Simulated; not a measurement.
Values are calculated unless marked as measured or tabulated.
Md+, 100 electrons, occupied as [Rn] 5f11 7s1 7p2 (not the ground configuration). Code: a radial shooting solver on a logarithmic mesh with Libxc functionals. Model: scalar-relativistic Kohn-Sham, r2SCAN, spin-polarised, spherical densities, finite nucleus; open shells are filled with parallel spins first (spin-orbit coupling, left out, can overturn this in heavy ions); meta-GGA in the generalised Kohn-Sham scheme; Fermi nuclear charge, rms radius 5.89 fm (estimated from 0.836 A^(1/3) + 0.57 fm).

Normalised radial functions P(r) = r R(r), r in bohr:

```
   r/bohr * 6p down (the largest magnitude, 0.866, reaches the edge; | marks zero)
 0.002112                             *
 0.003413                             |*
 0.005515                             |*
 0.008984                             |  *
  0.01452                             |   *
  0.02346                             |     *
  0.03822                             |   *
  0.06177                          *  |
  0.09983                     *       |
   0.1613                             |  *
   0.2628                             |         *
   0.4247                 *           |
   0.6864                       *     |
    1.118                             |                          *
    1.807                             |                       *
     2.92                             |     *
     4.72                             *
    7.689                             *
    12.43                             *
```

6p down: eigenvalue -44.614 eV, 4 radial nodes at r = 0.0524, 0.148, 0.337, 0.745 bohr, <r> = 1.50 bohr, 90 % of the charge inside 2.15 bohr.

Cost: the run behind this took 0.34 s (wall time) on one thread (processor not recorded).
